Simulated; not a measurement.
Breaking the Ge1–H2 bond in GeH2 (SMILES [GeH2]) (multiplicity 1 held, fragments rigid). Energies count from the point at 1.599 Å.
Geometry at that point (charge 0, multiplicity 1):
```json
[
 {"atom": "Ge", "x (Å)": "0.0066", "y (Å)": "-0.0005", "z (Å)": "0.0658"},
 {"atom": "H", "x (Å)": "-0.1232", "y (Å)": "-1.1290", "z (Å)": "-1.0600"},
 {"atom": "H", "x (Å)": "-0.0886", "y (Å)": "1.1454", "z (Å)": "-1.0458"}
]
```

```json
[
 {"level": "R-HF/cc-pVTZ", "energy at R = 5.118 Å (kcal/mol)": "141.20", "cost": "-"},
 {"level": "U-PBE/cc-pVTZ", "energy at R = 5.118 Å (kcal/mol)": "71.14", "cost": "-"},
 {"level": "U-r2SCAN/cc-pVTZ", "energy at R = 5.118 Å (kcal/mol)": "71.53", "cost": "-"},
 {"level": "R-B3LYP/cc-pVTZ", "energy at R = 5.118 Å (kcal/mol)": "104.42", "cost": "×0.8"},
 {"level": "R-wB97X-V/cc-pVTZ", "energy at R = 5.118 Å (kcal/mol)": "134.16", "cost": "×3"},
 {"level": "U-wB97X-V/cc-pVTZ", "energy at R = 5.118 Å (kcal/mol)": "73.80", "cost": "-"},
 {"level": "R-CCSD/cc-pVTZ", "energy at R = 5.118 Å (kcal/mol)": "80.24", "cost": "-"},
 {"level": "R-CCSD(T)/cc-pVTZ", "energy at R = 5.118 Å (kcal/mol)": "57.40", "cost": "×2"},
 {"level": "U-CCSD(T)/cc-pVTZ", "energy at R = 5.118 Å (kcal/mol)": "71.90", "cost": "-"},
 {"level": "R-CCSDT/cc-pVTZ", "energy at R = 5.118 Å (kcal/mol)": "72.51", "cost": "-"},
 {"level": "R-CCSDT(Q)/cc-pVTZ", "energy at R = 5.118 Å (kcal/mol)": "71.50", "cost": "×20"},
 {"level": "CASSCF(2,2)/cc-pVTZ", "energy at R = 5.118 Å (kcal/mol)": "63.38", "cost": "-"},
 {"level": "FIC-NEVPT4(SD) on CASSCF(2,2)/cc-pVTZ", "energy at R = 5.118 Å (kcal/mol)": "70.80", "cost": "-"},
 {"level": "FIC-MRCISD+Q on CASSCF(2,2)/cc-pVTZ", "energy at R = 5.118 Å (kcal/mol)": "72.13", "cost": "-"}
]
```

The rows run from 57.40 (R-CCSD(T)/cc-pVTZ) to 141.20 kcal/mol (R-HF/cc-pVTZ). In cc-pVTZ the value moves R-HF 141.20, R-CCSD 80.24, R-CCSD(T) 57.40, a shift of -83.81 from R-HF to R-CCSD(T). At so long a bond R-CCSD ends too high and R-CCSD(T) falls too low (R-CCSDT(Q) gives 71.50, U-CCSD(T) 71.90 and FIC-MRCISD+Q 72.13), which is a failure of these two methods on a closed-shell reference and not the bond's true energy. The 3 U-functionals in cc-pVTZ without D3 or D4 span 2.66, from U-PBE to U-wB97X-V.

Restricted levels (R-, RO-) in cc, def2 and unpolarised 6-31G sets keep to the state of the molecule at rest. U- levels take the lowest unrestricted solution at each point, which mixes spins at long bonds. Active spaces are followed from a long bond inwards. Levels need not reach the same state.

Correlated levels freeze the cores. Filled d and f shells under p-block atoms count as core.

Doubts at one or more of the structures used: a restricted determinant that unrestricted orbitals would lower (R-HF/cc-pVTZ, R-B3LYP/cc-pVTZ, R-wB97X-V/cc-pVTZ, R-CCSD/cc-pVTZ, R-CCSD(T)/cc-pVTZ, R-CCSDT/cc-pVTZ, R-CCSDT(Q)/cc-pVTZ); a spin-contaminated determinant (U-PBE/cc-pVTZ, U-r2SCAN/cc-pVTZ, U-wB97X-V/cc-pVTZ, U-CCSD(T)/cc-pVTZ); other coupled-cluster roots lie near (R-CCSD/cc-pVTZ, R-CCSD(T)/cc-pVTZ, R-CCSDT/cc-pVTZ, R-CCSDT(Q)/cc-pVTZ); T1 above 0.05 (R-CCSD/cc-pVTZ, R-CCSD(T)/cc-pVTZ, U-CCSD(T)/cc-pVTZ, R-CCSDT/cc-pVTZ, R-CCSDT(Q)/cc-pVTZ).

Run with an electronic-structure code. Each number belongs to the level named beside it.

Costs are rough ratios of core time to R-PBE/cc-pVTZ (about 1.0 s over the structures, on one shared machine); a dash marks a level with no comparable run of its own.
